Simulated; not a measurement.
One change: `CC(C)[NH][Al]([F])[F]` becomes `CC(C)NB(F)Cl`.

PBE0-D4/def2-TZVP geometries, multiplicity 1. Each molecule was computed in one conformer, which needn't be the lowest.

| property | `CC(C)[NH][Al]([F])[F]` |
| --- | --- |
| HOMO energy (PBE/def2-TZVPP) / eV | -5.90 |
| HOMO energy (ωB97M-V/def2-TZVPP) / eV | -9.58 |
| LUMO energy (ωB97M-V/def2-TZVPP) / eV | 1.05 |
| HOMO–LUMO gap (B3LYP/def2-TZVPP) / eV | 6.17 |
| HOMO–LUMO gap (ωB97M-V/def2-TZVPP) / eV | 10.63 |
| HOMO energy (PBE0/def2-TZVPP) / eV | -7.24 |

Q: Give the same properties after the change, and the shifts. (Estimate.)

A: The calculation gave: 
```csv
property,`CC(C)NB(F)Cl`,shift
HOMO energy (PBE/def2-TZVPP) / eV,-6.47,-0.57
HOMO energy (ωB97M-V/def2-TZVPP) / eV,-10.13,-0.55
LUMO energy (ωB97M-V/def2-TZVPP) / eV,2.03,0.98
HOMO–LUMO gap (B3LYP/def2-TZVPP) / eV,7.97,1.80
HOMO–LUMO gap (ωB97M-V/def2-TZVPP) / eV,12.16,1.53
HOMO energy (PBE0/def2-TZVPP) / eV,-7.83,-0.59
```

With PBE0 the HOMO falls by 0.59 eV and the LUMO rises by 1.22 eV, so the gap widens by about 1.81 eV. PBE moves the HOMO by -0.57 eV and ωB97M-V by -0.55 eV.

B3LYP here is the variant with VWN-RPA as its local correlation; programs differ in this.

Positive LUMOs are unbound, so they and the gaps depend on the basis.

Wall times of runs on species here (15 atoms): PBE0-D4/def2-TZVPP single point (2 runs), 2.3 to 2.7 s each; wB97M-V/def2-TZVPP single point (2 runs), 3.5 to 4.5 s each; PBE0-D4/def2-TZVP relaxation (2 runs), 20 to 27 s each. They ran on one NVIDIA H100 GPU, with 2 threads of AMD EPYC 7R13. The hosts and some GPUs were shared, and the program was a development build.
